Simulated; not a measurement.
Values are calculated unless marked as measured or tabulated.
Species: the lanthanum ion La2+. Configuration: [Xe] 6s1 (not the ground configuration).

Level of theory: Dirac Kohn-Sham, LDA (Slater exchange, VWN5 correlation), spin-unpolarised, spherical densities, finite nucleus; Fermi nuclear charge, rms radius 4.855 fm (a radial shooting solver on a logarithmic mesh with Libxc functionals).

Energy parts (eV):
part                      energy
total                 -231026.03
kinetic                247154.30
electron-nucleus      -561376.07
Hartree                 88555.33
exchange-correlation    -5359.59

Orbitals (lengths in bohr, moments of r in powers of bohr; r(max) is where P^2 peaks):
| orbital | occ. | eigenvalue (eV) | r(max) | <r^4> |
|---|---|---|---|---|
| 1s1/2 | 2 | -38690.68 | 0.01609 | 1.924e-06 |
| 2s1/2 | 2 | -6171.088 | 0.09118 | 0.0003186 |
| 2p1/2 | 2 | -5823.893 | 0.06951 | 0.0002008 |
| 2p3/2 | 4 | -5411.311 | 0.07468 | 0.0002483 |
| 3s1/2 | 2 | -1331.706 | 0.2609 | 0.01315 |
| 3p1/2 | 2 | -1184.943 | 0.2474 | 0.01228 |
| 3p3/2 | 4 | -1104.572 | 0.2587 | 0.01443 |
| 3d3/2 | 4 | -846.3876 | 0.2081 | 0.01116 |
| 3d5/2 | 6 | -829.1724 | 0.2113 | 0.01174 |
| 4s1/2 | 2 | -280.9044 | 0.6086 | 0.3409 |
| 4p1/2 | 2 | -226.8883 | 0.6188 | 0.4022 |
| 4p3/2 | 4 | -209.6543 | 0.6433 | 0.4709 |
| 4d3/2 | 4 | -120.9171 | 0.6673 | 0.7408 |
| 4d5/2 | 6 | -117.9265 | 0.6754 | 0.7790 |
| 5s1/2 | 2 | -54.0927 | 1.402 | 10.41 |
| 5p1/2 | 2 | -39.1197 | 1.530 | 16.77 |
| 5p3/2 | 4 | -36.4614 | 1.595 | 19.90 |
| 5d3/2 | 0 | -16.7088 | 2.088 | 84.06 |
| 5d5/2 | 0 | -16.4432 | 2.116 | 88.47 |
| 6s1/2 | 1 | -14.9292 | 3.357 | 308.5 |
| 6p1/2 | 0 | -11.3936 | 3.892 | 556.0 |
| 6p3/2 | 0 | -10.9482 | 4.034 | 629.7 |
| 7s1/2 | 0 | -6.3053 | 6.886 | 4166 |

The highest occupied level is 6s1/2 at -14.929 eV. The configuration is held as typed, so some empty levels lie below it. The density falls to 0.001 e/bohr^3 at r = 4.47 bohr. Summed over all electrons, <r^2> = 54.09 bohr^2, which gives a Langevin (diamagnetic) susceptibility term of -42.8 x 10^-6 cm^3/mol.

Cost: the calculation behind this took 0.19 s (wall time) on one thread (processor not recorded).
